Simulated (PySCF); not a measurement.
An unknown shows these calculated signals:

¹H NMR (400 MHz, computed): δ 5.85 (m, 1H), 3.67 (d, 3H), 3.66 (d, 3H), 2.99 (m, 1H), 0.79 (br s, 1H), 0.37 (d, 3H).

¹³C{¹H} NMR (computed): δ 4.9 (CH3).

[PySCF 2.14.0 with density-fitted response routines: shieldings: GIAO PBE0/pcSseg-1; structure optimised with GFN2-xTB; fast rotation and ring inversion assumed for equivalent nuclei; isolated molecule; a single conformation; relativity neglected]

δ = σ(ref) − σ, references computed at the same level: TMS for ¹H (σ = 31.72 ppm) and ¹³C (σ = 186.93 ppm).

**Question.** Which of these does the molecule contain: a Si–CH3 group, a Si–H bond, a C≡C triple bond, a carboxylic acid, a three-membered ring, an OH group?

**Answer.** 
- A Si–CH3 group: yes (δC 4.9; δH 0.37 (d)).
- A Si–H bond: yes (δH 5.85 (m)).
- A C≡C triple bond: no.
- A carboxylic acid: no.
- A three-membered ring: no.
- An OH group: yes (δH 0.79 (br s)).

The data belong to `InChI=1S/CH12OSi4/c1-5(2)6(3)4/h2,5-6H,1,3-4H3/t5-/m1/s1`; they needn't prove each group on their own.

Carbon signals by region: 1 below 50 ppm.

The OH or NH signal is concentration- and solvent-dependent in practice; the value given is the gas-phase one. Shifts are as computed. Against solution values, carbons near 30 ppm lie about +3 ppm off and those near 130 ppm about +5 ppm. Of 1309 compounds with measured shifts, 239 miss one by over three times the rms of a fit or turn the order of signals round; such compounds aren't used in these exercises. Multiplicities follow the n + 1 count of equivalent neighbours, as no J values were calculated; m marks all less simple cases, F and P coupling included.

Time and hardware: the PBE0/pcSseg-1 NMR shielding run behind this (18 atoms in its input) took 43 s (wall time) on one thread of Arm Neoverse V1, with a peak memory of 0.86 GiB. The host was shared with other jobs, which can slow a run.
